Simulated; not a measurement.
Which isomer of C2H3Ga gives these data?

These gas-phase data were calculated for one isomer of C2H3Ga at PBE-D3(BJ)/def2-SVP (harmonic, unscaled wavenumbers; equilibrium rotational constants with average atomic masses):

- rotational constants: 42.18, 4.169, 3.794 GHz
- all wavenumbers above 1500 cm⁻¹: 3067, 3043, 2970, 1570
- dipole moment: 0.49 D (PBE0/def2-TZVPD)

Candidates:

(1) `C=[CH][Ga]`, a singlet
(2) `C#[C][GaH2]`, a singlet

Problem. Which candidate do the data belong to?

Solution. Candidate (1). No mode falls between 3300 and 3560 cm⁻¹, where the ≡C–H stretch of (2) would stand.

The same quantities for all candidates:

|  | rotational constants (GHz) | wavenumbers above 1500 cm⁻¹ | dipole (D) | E above the lowest, PBE-D3(BJ)/def2-SVP (kcal/mol) |
| --- | --- | --- | --- | --- |
| (1) | 42.18, 4.169, 3.794 | 3067, 3043, 2970, 1570 | 0.49 | 0.0 |
| (2) | 130.1, 3.581, 3.485 | 3384, 2051, 1944, 1941 | 0.17 | 26.8 |

Programs: an electronic-structure code.

Cost: 6 timed runs behind this (inputs of 6 atoms) took 2.7 to 18 s of wall time each (median 3.8 s), on one thread of Intel Xeon 6975P-C (Granite Rapids). The hosts were shared, so the times are rough. The program was a development build.
